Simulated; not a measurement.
Relaxation of C10H12HfO2⁺, that is HfCp2(OH)2 with one electron fewer with UKS PBE-D4/def2-SVP.

```sh
$ dft run in.yaml --threads 4 --pin off --events-out ev --progress --plain --max-ram 6963MiB
```

```yaml
crystal:
  periodic: [false, false, false]
  atoms:
    - {symbol: Hf, position_ang: [0.525455, 0.001063, -0.001771]}
    - {symbol: C, position_ang: [-1.447520, 0.479215, 1.558115]}
    - {symbol: C, position_ang: [-0.346111, 1.211773, 2.079646]}
    - {symbol: C, position_ang: [0.626682, 0.275630, 2.545412]}
    - {symbol: C, position_ang: [0.119860, -1.034873, 2.317026]}
    - {symbol: C, position_ang: [-1.155706, -0.914951, 1.692638]}
    - {symbol: H, position_ang: [-2.364125, 0.906698, 1.133717]}
    - {symbol: H, position_ang: [-0.240246, 2.303024, 2.093070]}
    - {symbol: H, position_ang: [1.601696, 0.530868, 2.977656]}
    - {symbol: H, position_ang: [0.623216, -1.978456, 2.561038]}
    - {symbol: H, position_ang: [-1.804009, -1.746878, 1.389979]}
    - {symbol: C, position_ang: [0.606762, -0.287692, -2.548522]}
    - {symbol: C, position_ang: [0.111013, 1.027443, -2.323599]}
    - {symbol: C, position_ang: [-1.161023, 0.920090, -1.689435]}
    - {symbol: C, position_ang: [-1.461832, -0.471027, -1.545518]}
    - {symbol: C, position_ang: [-0.369051, -1.214393, -2.070206]}
    - {symbol: H, position_ang: [1.577077, -0.552171, -2.985688]}
    - {symbol: H, position_ang: [0.619224, 1.966005, -2.576759]}
    - {symbol: H, position_ang: [-1.801121, 1.758234, -1.386384]}
    - {symbol: H, position_ang: [-2.378621, -0.889515, -1.112711]}
    - {symbol: H, position_ang: [-0.271284, -2.306479, -2.078842]}
    - {symbol: O, position_ang: [1.803229, 1.538786, 0.114225]}
    - {symbol: H, position_ang: [2.383637, 1.770786, -0.630210]}
    - {symbol: O, position_ang: [1.807997, -1.531990, -0.126592]}
    - {symbol: H, position_ang: [2.394801, -1.761190, 0.613714]}
basis:
  gaussian: {orbitals: def2-SVP}
total_charge: 1
magnetization: {spin_polarized: true, initial_magnetization: 1}
hamiltonian: {xc: pbe, dispersion: d4}
scf: {lower_state_search: "off"}
output: {orbitals: {seedname: orbitals}}
relax: {f_tol: 0.03, max_steps: 70}
```

It took 53 s on 4 threads of AMD EPYC 9R45 on a shared host.

Positions (Å) and forces (eV/Å) at steps 1, 2, 3, 4, 5, 6, 7, 8, 9, 10, 11 of 18:

```xyz
25
step=1 energy=-15935.7516 eV
Hf    0.525    0.001   -0.002    1.026    0.002   -0.007
C    -1.448    0.479    1.558   -0.027    0.637    0.012
C    -0.346    1.212    2.080   -0.034    0.263   -0.238
C     0.627    0.276    2.545    0.046    0.744    0.027
C     0.120   -1.035    2.317   -0.675   -0.881   -0.624
C    -1.156   -0.915    1.693    0.530   -0.778    0.187
H    -2.364    0.907    1.134   -0.082    0.024    0.122
H    -0.240    2.303    2.093   -0.011    0.018    0.044
H     1.602    0.531    2.978    0.006    0.024    0.120
H     0.623   -1.978    2.561   -0.033   -0.019    0.087
H    -1.804   -1.747    1.390   -0.036   -0.024    0.085
C     0.607   -0.288   -2.549    0.038   -0.771   -0.016
C     0.111    1.027   -2.324   -0.675    0.896    0.628
C    -1.161    0.920   -1.689    0.531    0.770   -0.193
C    -1.462   -0.471   -1.546   -0.038   -0.622   -0.003
C    -0.369   -1.214   -2.070   -0.011   -0.259    0.227
H     1.577   -0.552   -2.986    0.005   -0.025   -0.120
H     0.619    1.966   -2.577   -0.034    0.019   -0.087
H    -1.801    1.758   -1.386   -0.035    0.023   -0.083
H    -2.379   -0.890   -1.113   -0.084   -0.024   -0.123
H    -0.271   -2.306   -2.079   -0.011   -0.017   -0.044
O     1.803    1.539    0.114   -0.571   -0.410   -0.144
H     2.384    1.771   -0.630    0.374    0.127    0.039
O     1.808   -1.532   -0.127   -0.572    0.406    0.148
H     2.395   -1.761    0.614    0.374   -0.125   -0.042
25
step=2 energy=-15935.8899 eV
Hf    0.593    0.001   -0.002    0.061    0.001    0.001
C    -1.457    0.484    1.534   -0.033    0.323   -0.071
C    -0.348    1.224    2.027   -0.183    0.016    0.169
C     0.608    0.284    2.521    0.133    0.358   -0.053
C     0.117   -1.043    2.259   -0.446   -0.386    0.066
C    -1.158   -0.923    1.655    0.219   -0.279    0.177
H    -2.408    0.911    1.181    0.071   -0.037   -0.012
H    -0.261    2.317    2.082    0.008   -0.034   -0.043
H     1.557    0.541    3.015   -0.055   -0.028   -0.022
H     0.596   -1.985    2.564    0.011    0.078   -0.081
H    -1.832   -1.756    1.409    0.043    0.052   -0.043
C     0.589   -0.297   -2.524    0.128   -0.370    0.051
C     0.108    1.036   -2.266   -0.445    0.395   -0.061
C    -1.163    0.928   -1.651    0.219    0.271   -0.183
C    -1.471   -0.476   -1.521   -0.039   -0.317    0.077
C    -0.370   -1.226   -2.017   -0.174   -0.014   -0.171
H     1.533   -0.563   -3.023   -0.055    0.029    0.023
H     0.591    1.972   -2.580    0.011   -0.078    0.081
H    -1.829    1.767   -1.405    0.043   -0.051    0.044
H    -2.423   -0.894   -1.160    0.073    0.036    0.010
H    -0.292   -2.320   -2.068    0.009    0.034    0.043
O     1.796    1.574    0.081    0.963   -0.169   -0.794
H     2.556    1.722   -0.554   -0.761   -0.023    0.803
O     1.801   -1.568   -0.093    0.972    0.172    0.789
H     2.566   -1.712    0.536   -0.772    0.020   -0.801
25
step=3 energy=-15935.9823 eV
Hf    0.625    0.001   -0.002    0.227    0.001    0.000
C    -1.471    0.494    1.492   -0.010    0.282   -0.001
C    -0.379    1.234    2.018   -0.109   -0.030   -0.042
C     0.577    0.297    2.516    0.039    0.210    0.059
C     0.082   -1.035    2.263   -0.251   -0.235   -0.110
C    -1.175   -0.916    1.627    0.190   -0.216    0.127
H    -2.409    0.918    1.107    0.033   -0.026    0.020
H    -0.288    2.327    2.060    0.001   -0.004   -0.010
H     1.520    0.554    3.018   -0.026   -0.020    0.010
H     0.567   -1.975    2.554    0.022    0.043   -0.020
H    -1.836   -1.748    1.351    0.013    0.037    0.006
C     0.558   -0.309   -2.518    0.035   -0.220   -0.056
C     0.073    1.027   -2.269   -0.252    0.243    0.112
C    -1.180    0.921   -1.624    0.191    0.212   -0.129
C    -1.484   -0.486   -1.479   -0.014   -0.278    0.004
C    -0.401   -1.237   -2.008   -0.101    0.032    0.037
H     1.495   -0.576   -3.025   -0.026    0.021   -0.009
H     0.562    1.963   -2.570    0.022   -0.043    0.021
H    -1.833    1.759   -1.347    0.013   -0.037   -0.006
H    -2.423   -0.901   -1.086    0.034    0.026   -0.021
H    -0.318   -2.330   -2.046    0.001    0.005    0.011
O     1.869    1.542    0.101    0.410   -0.356   -0.383
H     2.692    1.651   -0.434   -0.425    0.083    0.356
O     1.874   -1.536   -0.114    0.413    0.357    0.380
H     2.701   -1.641    0.414   -0.430   -0.085   -0.353
25
step=4 energy=-15936.0180 eV
Hf    0.673    0.001   -0.002    0.381    0.001   -0.001
C    -1.482    0.501    1.453    0.009    0.091    0.045
C    -0.405    1.243    2.001   -0.021   -0.067   -0.101
C     0.545    0.309    2.517   -0.013    0.012    0.040
C     0.058   -1.030    2.253   -0.015   -0.001   -0.130
C    -1.185   -0.913    1.599    0.049   -0.058    0.023
H    -2.413    0.920    1.051    0.007   -0.017    0.026
H    -0.314    2.335    2.035   -0.003    0.015    0.022
H     1.475    0.568    3.040    0.011   -0.009    0.015
H     0.552   -1.968    2.532    0.019    0.003    0.050
H    -1.837   -1.746    1.303   -0.001    0.024    0.027
C     0.525   -0.321   -2.519   -0.015   -0.014   -0.038
C     0.049    1.023   -2.259   -0.016    0.004    0.129
C    -1.190    0.918   -1.595    0.051    0.058   -0.024
C    -1.495   -0.493   -1.440    0.008   -0.092   -0.043
C    -0.426   -1.245   -1.991   -0.019    0.067    0.098
H     1.450   -0.588   -3.047    0.012    0.009   -0.015
H     0.547    1.956   -2.548    0.019   -0.003   -0.050
H    -1.834    1.757   -1.298   -0.001   -0.025   -0.027
H    -2.427   -0.904   -1.030    0.006    0.016   -0.027
H    -0.344   -2.338   -2.020   -0.004   -0.015   -0.022
O     1.962    1.492    0.135   -0.142   -0.268   -0.224
H     2.770    1.653   -0.392   -0.089    0.067    0.163
O     1.966   -1.486   -0.148   -0.143    0.267    0.224
H     2.778   -1.644    0.372   -0.089   -0.067   -0.162
25
step=5 energy=-15936.0378 eV
Hf    0.672    0.001   -0.002    0.044    0.000    0.000
C    -1.484    0.502    1.463    0.016    0.006    0.023
C    -0.405    1.247    2.000   -0.035   -0.041   -0.015
C     0.545    0.316    2.521   -0.005   -0.033   -0.022
C     0.064   -1.026    2.255    0.017    0.045   -0.028
C    -1.182   -0.913    1.610   -0.018    0.002   -0.020
H    -2.420    0.918    1.070   -0.001   -0.008   -0.002
H    -0.319    2.339    2.037    0.001    0.008    0.015
H     1.473    0.576    3.047    0.016   -0.006    0.004
H     0.561   -1.961    2.539    0.018   -0.001    0.036
H    -1.838   -1.746    1.325   -0.002    0.012    0.006
C     0.526   -0.327   -2.523   -0.006    0.034    0.022
C     0.054    1.019   -2.261    0.016   -0.045    0.029
C    -1.187    0.918   -1.606   -0.017    0.000    0.019
C    -1.497   -0.494   -1.450    0.017   -0.008   -0.022
C    -0.426   -1.249   -1.991   -0.035    0.041    0.015
H     1.448   -0.596   -3.054    0.017    0.006   -0.005
H     0.556    1.949   -2.554    0.018    0.001   -0.036
H    -1.835    1.756   -1.320   -0.002   -0.012   -0.006
H    -2.434   -0.902   -1.050   -0.001    0.008    0.003
H    -0.348   -2.342   -2.023    0.000   -0.008   -0.015
O     1.949    1.482    0.140    0.001   -0.104   -0.152
H     2.785    1.655   -0.330   -0.029    0.099    0.087
O     1.952   -1.477   -0.154    0.000    0.103    0.151
H     2.792   -1.647    0.311   -0.029   -0.099   -0.086
25
step=6 energy=-15936.0556 eV
Hf    0.684    0.001   -0.003   -0.152    0.001    0.003
C    -1.490    0.497    1.481    0.144    0.020   -0.108
C    -0.407    1.239    2.007    0.026    0.205    0.027
C     0.560    0.315    2.515   -0.151    0.143    0.038
C     0.069   -1.019    2.268   -0.129   -0.294   -0.052
C    -1.181   -0.915    1.620    0.180   -0.049    0.131
H    -2.421    0.910    1.075   -0.028    0.013    0.031
H    -0.333    2.333    2.061    0.019   -0.024   -0.044
H     1.495    0.574    3.030   -0.031    0.012    0.004
H     0.556   -1.944    2.603    0.009   -0.001   -0.119
H    -1.836   -1.748    1.338   -0.008   -0.033    0.022
C     0.540   -0.326   -2.518   -0.153   -0.146   -0.040
C     0.060    1.012   -2.274   -0.130    0.293    0.052
C    -1.186    0.920   -1.616    0.177    0.044   -0.130
C    -1.503   -0.490   -1.468    0.142   -0.011    0.102
C    -0.429   -1.241   -1.999    0.034   -0.206   -0.024
H     1.470   -0.593   -3.038   -0.031   -0.012   -0.002
H     0.550    1.933   -2.616    0.009    0.001    0.119
H    -1.834    1.758   -1.332   -0.007    0.033   -0.022
H    -2.434   -0.895   -1.055   -0.027   -0.012   -0.030
H    -0.362   -2.336   -2.048    0.020    0.023    0.041
O     1.933    1.490    0.113   -0.046   -0.096   -0.052
H     2.779    1.775   -0.267    0.089    0.113   -0.001
O     1.936   -1.486   -0.126   -0.044    0.094    0.052
H     2.785   -1.767    0.249    0.088   -0.112   -0.001
25
step=7 energy=-15936.0841 eV
Hf    0.703    0.000   -0.002   -0.024    0.000   -0.002
C    -1.481    0.492    1.465    0.048   -0.038   -0.091
C    -0.411    1.241    2.003    0.067    0.085    0.024
C     0.543    0.318    2.537   -0.037    0.100   -0.045
C     0.069   -1.023    2.275   -0.093   -0.133    0.021
C    -1.174   -0.922    1.619    0.108   -0.005    0.040
H    -2.415    0.895    1.055   -0.028    0.035    0.007
H    -0.331    2.335    2.046   -0.020   -0.013   -0.012
H     1.455    0.587    3.087    0.004   -0.025   -0.049
H     0.561   -1.948    2.600    0.008    0.014   -0.064
H    -1.828   -1.756    1.338    0.004   -0.021    0.002
C     0.523   -0.327   -2.540   -0.036   -0.097    0.047
C     0.059    1.017   -2.281   -0.090    0.131   -0.019
C    -1.179    0.927   -1.615    0.105    0.003   -0.041
C    -1.494   -0.484   -1.452    0.049    0.039    0.089
C    -0.432   -1.242   -1.996    0.066   -0.086   -0.021
H     1.430   -0.603   -3.096    0.004    0.024    0.050
H     0.554    1.939   -2.613    0.007   -0.012    0.064
H    -1.826    1.766   -1.331    0.004    0.021   -0.002
H    -2.427   -0.880   -1.035   -0.027   -0.034   -0.007
H    -0.358   -2.336   -2.034   -0.019    0.013    0.011
O     1.943    1.494    0.069   -0.046   -0.133   -0.048
H     2.784    1.865   -0.243   -0.005    0.062    0.033
O     1.944   -1.492   -0.082   -0.047    0.133    0.045
H     2.789   -1.860    0.225   -0.003   -0.063   -0.032
25
step=8 energy=-15936.0560 eV rejected
Hf    0.724    0.000   -0.002   -0.150   -0.001   -0.002
C    -1.474    0.488    1.430   -0.036   -0.094    0.017
C    -0.418    1.247    1.981    0.107   -0.060    0.027
C     0.532    0.327    2.528    0.044    0.068    0.006
C     0.067   -1.021    2.273   -0.043    0.036    0.027
C    -1.166   -0.926    1.607    0.018    0.038   -0.021
H    -2.409    0.884    1.018   -0.020    0.028   -0.004
H    -0.339    2.341    2.014   -0.026   -0.011    0.004
H     1.439    0.601    3.087   -0.009   -0.031   -0.063
H     0.572   -1.944    2.585   -0.008    0.028   -0.006
H    -1.815   -1.765    1.325    0.002   -0.005   -0.009
C     0.513   -0.334   -2.531    0.046   -0.061   -0.004
C     0.057    1.017   -2.277   -0.038   -0.039   -0.027
C    -1.172    0.931   -1.601    0.016   -0.039    0.021
C    -1.486   -0.481   -1.418   -0.036    0.091   -0.018
C    -0.437   -1.248   -1.974    0.101    0.060   -0.026
H     1.414   -0.614   -3.096   -0.009    0.030    0.063
H     0.564    1.936   -2.595   -0.009   -0.027    0.006
H    -1.814    1.773   -1.316    0.002    0.006    0.010
H    -2.421   -0.871   -0.999   -0.020   -0.027    0.004
H    -0.365   -2.342   -2.004   -0.026    0.010   -0.004
O     1.942    1.493    0.028    1.350    0.815   -0.304
H     2.775    2.022   -0.152   -1.304   -0.787    0.298
O     1.941   -1.494   -0.040    1.363   -0.815    0.293
H     2.777   -2.020    0.132   -1.316    0.788   -0.288
25
step=9 energy=-15936.1047 eV
Hf    0.699    0.000   -0.003    0.083    0.000    0.003
C    -1.476    0.491    1.455   -0.033   -0.001    0.007
C    -0.408    1.246    1.994    0.044   -0.104   -0.032
C     0.545    0.320    2.522    0.063    0.023    0.069
C     0.066   -1.026    2.279    0.020    0.079   -0.057
C    -1.171   -0.923    1.620   -0.054   -0.020    0.019
H    -2.417    0.895    1.062    0.004    0.003   -0.024
H    -0.327    2.340    2.028   -0.012   -0.010   -0.001
H     1.469    0.586    3.054   -0.014   -0.016   -0.024
H     0.567   -1.954    2.582   -0.001    0.037   -0.001
H    -1.828   -1.759    1.350    0.000    0.009   -0.024
C     0.526   -0.328   -2.524    0.063   -0.021   -0.071
C     0.055    1.022   -2.283    0.023   -0.080    0.056
C    -1.177    0.928   -1.615   -0.053    0.018   -0.019
C    -1.489   -0.484   -1.443   -0.034   -0.001   -0.006
C    -0.429   -1.247   -1.987    0.042    0.107    0.030
H     1.445   -0.601   -3.062   -0.015    0.017    0.025
H     0.560    1.946   -2.593   -0.001   -0.037    0.001
H    -1.827    1.768   -1.342    0.000   -0.008    0.023
H    -2.430   -0.881   -1.043    0.004   -0.004    0.024
H    -0.354   -2.341   -2.018   -0.012    0.009    0.002
O     1.939    1.486    0.038   -0.050   -0.077   -0.044
H     2.760    1.942   -0.200   -0.009    0.046    0.030
O     1.939   -1.485   -0.051   -0.050    0.077    0.043
H     2.764   -1.938    0.182   -0.009   -0.046   -0.030
25
step=10 energy=-15936.1121 eV
Hf    0.704    0.000   -0.003   -0.001    0.000    0.002
C    -1.474    0.490    1.446   -0.008   -0.021    0.042
C    -0.404    1.243    1.982    0.017    0.013    0.012
C     0.550    0.322    2.519   -0.040   -0.037   -0.057
C     0.066   -1.023    2.275    0.092    0.007    0.038
C    -1.171   -0.925    1.620   -0.058    0.029   -0.025
H    -2.415    0.895    1.051    0.025   -0.001   -0.010
H    -0.324    2.337    2.011   -0.010    0.003    0.005
H     1.479    0.586    3.043   -0.026   -0.009   -0.009
H     0.575   -1.949    2.571   -0.019    0.018    0.018
H    -1.828   -1.761    1.347    0.016    0.006   -0.008
C     0.531   -0.330   -2.522   -0.039    0.038    0.055
C     0.055    1.019   -2.278    0.092   -0.008   -0.041
C    -1.178    0.929   -1.615   -0.057   -0.026    0.027
C    -1.487   -0.483   -1.434   -0.006    0.019   -0.042
C    -0.424   -1.244   -1.975    0.015   -0.013   -0.013
H     1.455   -0.601   -3.051   -0.027    0.009    0.010
H     0.567    1.941   -2.581   -0.020   -0.019   -0.017
H    -1.828    1.770   -1.339    0.016   -0.006    0.008
H    -2.428   -0.882   -1.032    0.025    0.001    0.010
H    -0.351   -2.338   -2.002   -0.010   -0.004   -0.004
O     1.931    1.487    0.005    0.473    0.291   -0.114
H     2.733    2.025   -0.160   -0.462   -0.268    0.116
O     1.931   -1.487   -0.019    0.474   -0.290    0.111
H     2.736   -2.022    0.141   -0.463    0.266   -0.113
25
step=11 energy=-15936.1169 eV
Hf    0.710    0.000   -0.003   -0.191    0.000    0.002
C    -1.469    0.489    1.441   -0.007   -0.006    0.028
C    -0.401    1.244    1.980    0.004   -0.002    0.006
C     0.552    0.323    2.518   -0.021   -0.012   -0.018
C     0.070   -1.022    2.275    0.043   -0.002    0.013
C    -1.164   -0.925    1.615   -0.031    0.010    0.006
H    -2.408    0.894    1.043    0.015   -0.004   -0.007
H    -0.323    2.338    2.007   -0.007    0.001    0.010
H     1.479    0.589    3.045   -0.020   -0.007   -0.010
H     0.576   -1.948    2.575   -0.005    0.019    0.014
H    -1.816   -1.764    1.339    0.001    0.010   -0.007
C     0.533   -0.331   -2.520   -0.021    0.013    0.017
C     0.060    1.017   -2.279    0.043    0.001   -0.015
C    -1.171    0.930   -1.610   -0.031   -0.008   -0.006
C    -1.482   -0.482   -1.430   -0.006    0.004   -0.028
C    -0.421   -1.245   -1.974    0.003    0.002   -0.007
H     1.455   -0.603   -3.053   -0.020    0.007    0.010
H     0.569    1.939   -2.586   -0.005   -0.019   -0.014
H    -1.816    1.773   -1.332    0.001   -0.010    0.007
H    -2.420   -0.881   -1.024    0.016    0.004    0.007
H    -0.350   -2.339   -1.998   -0.007   -0.001   -0.010
O     1.916    1.501    0.006    0.399    0.197   -0.080
H     2.701    2.056   -0.150   -0.276   -0.149    0.077
O     1.916   -1.501   -0.020    0.400   -0.196    0.077
H     2.704   -2.053    0.132   -0.277    0.148   -0.075
```

In the def2 sets Hf takes a core potential; there is no spin–orbit coupling. The relaxation made no stability test and no search for a lower SCF solution. No other spin state of charge 1 was run.
